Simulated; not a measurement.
The numbers below are computed, except where a source is named.
Species: Po. Configuration: [Hg] 6p4. Level of theory: non-relativistic Kohn-Sham, TPSS, spin-polarised, spherical densities, point nucleus; open shells are filled with parallel spins first (spin-orbit coupling, left out, can overturn this in heavy ions); meta-GGA in the generalised Kohn-Sham scheme; relativity is left out, which matters for an element this heavy (a radial shooting solver on a logarithmic mesh with Libxc functionals).

Radial electron density D(r) = 4 pi r^2 rho(r):

r (bohr)  D(r) (e/bohr)   spin D(r)
0.001105          5.432  -0.0000109
0.001286          7.141  -0.0000140
0.001497          9.341  -0.0000179
0.001757          12.31  -0.0000228
0.002045          15.90  -0.0000281
0.002381          20.37  -0.0000334
0.002772          25.86  -0.0000378
0.003227          32.47  -0.0000392
0.003787          40.71  -0.0000332
0.004409          49.74  -0.0000136
0.005132          59.75   0.0000310
0.005975          70.40    0.000119
0.007011          81.70    0.000291
0.008162          91.69    0.000574
0.009502          100.0     0.00104
0.01106           105.8     0.00178
0.01288           108.4     0.00289
0.01511           107.7     0.00459
0.01759           104.6     0.00682
0.02048           101.1     0.00964
0.02384           99.90      0.0129
0.02798           103.8      0.0163
0.03257           113.6      0.0186
0.03792           128.0      0.0189
0.04415           142.7      0.0161
0.05139           152.1      0.0102
0.06031           151.9     0.00234
0.07021           142.9    -0.00289
0.08174           132.1    -0.00127
0.09516           127.9     0.00936
0.1117            134.3      0.0257
0.13              143.7      0.0351
0.1513            143.8      0.0286
0.1762            128.1     0.00944
0.2051            104.4    -0.00258
0.2407            88.86      0.0138
0.2802            91.35      0.0494
0.3262            100.7      0.0681
0.3798            99.63      0.0441
0.4457            80.40     0.00274
0.5188            55.09      0.0111
0.604             36.51      0.0858
0.7031            29.00       0.165
0.8186            27.35       0.159
0.9606            24.58      0.0541
1.118             19.01     -0.0254
1.302             12.75      0.0344
1.516             8.011       0.266
1.779             5.257       0.605
2.07              4.013       0.866
2.41              3.205       0.942
2.806             2.416       0.833
3.267             1.620       0.616
3.834            0.8962       0.360
4.463            0.4278       0.172
5.195            0.1745      0.0677
6.048           0.06058      0.0219
7.098           0.01610     0.00512
8.263          0.003591    0.000914
9.619         0.0006132    0.000103

D(r) has 4 maxima, at r = 0.0134, 0.0557, 0.141, 0.351 bohr, and minima at 0.0233, 0.0936, 0.253 bohr, inside which lie 1.93, 11.42, 30.59 electrons.

The run behind this needed 0.22 s (wall time) on one thread (processor not recorded).
